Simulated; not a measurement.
`C=C1CC1F` and `C=C1CC1(F)[SiH3]` differ in one atom or group.

PBE0-D4/def2-TZVP geometries, multiplicity 1.

```json
{"property": "HOMO energy (ωB97M-V/def2-TZVPP) / eV", "`C=C1CC1F`": "-10.12"}
{"property": "size of the dipole moment (ωB97M-V/def2-TZVPP) / D", "`C=C1CC1F`": "1.67"}
{"property": "LUMO energy (ωB97M-V/def2-TZVPP) / eV", "`C=C1CC1F`": "1.56"}
{"property": "HOMO energy (PBE0/def2-TZVPP) / eV", "`C=C1CC1F`": "-7.88"}
{"property": "HOMO–LUMO gap (B3LYP/def2-TZVPP) / eV", "`C=C1CC1F`": "6.89"}
{"property": "size of the dipole moment (PBE/def2-TZVPP) / D", "`C=C1CC1F`": "1.55"}
```

(1) Give the same properties after the change, and the shifts. (Estimate.)

Answers

(1) The program gave:
| property | `C=C1CC1(F)[SiH3]` | shift |
| --- | --- | --- |
| HOMO energy (ωB97M-V/def2-TZVPP) / eV | -10.04 | 0.08 |
| size of the dipole moment (ωB97M-V/def2-TZVPP) / D | 1.57 | -0.10 |
| LUMO energy (ωB97M-V/def2-TZVPP) / eV | 1.31 | -0.25 |
| HOMO energy (PBE0/def2-TZVPP) / eV | -7.83 | 0.05 |
| HOMO–LUMO gap (B3LYP/def2-TZVPP) / eV | 6.67 | -0.22 |
| size of the dipole moment (PBE/def2-TZVPP) / D | 1.47 | -0.08 |

With PBE0 the HOMO rises by 0.05 eV and the LUMO falls by 0.20 eV, so the gap narrows by about 0.25 eV. PBE moves the HOMO by 0.01 eV and ωB97M-V by 0.08 eV. Dipoles are sizes alone; their direction can turn.

B3LYP here is the variant with VWN-RPA as its local correlation; programs differ in this.

Positive LUMOs are unbound, so they and the gaps depend on the basis.

Wall times of runs on species here (10 to 13 atoms): PBE0-D4/def2-TZVPP single point (2 runs), 3.7 to 3.8 s each on 2 to 4 threads; B97M-V/def2-TZVPP single point, 11 s on 2 threads; PBE0-D4/def2-TZVP relaxation (2 runs), 35 to 51 s each on 2 to 4 threads; PBE0-D4/def2-TZVP vibrational analysis, 4.7 min on 2 threads. They ran on Arm Neoverse V2 or Intel Xeon Platinum 8259CL. The hosts were shared with other jobs. The program was a development build.
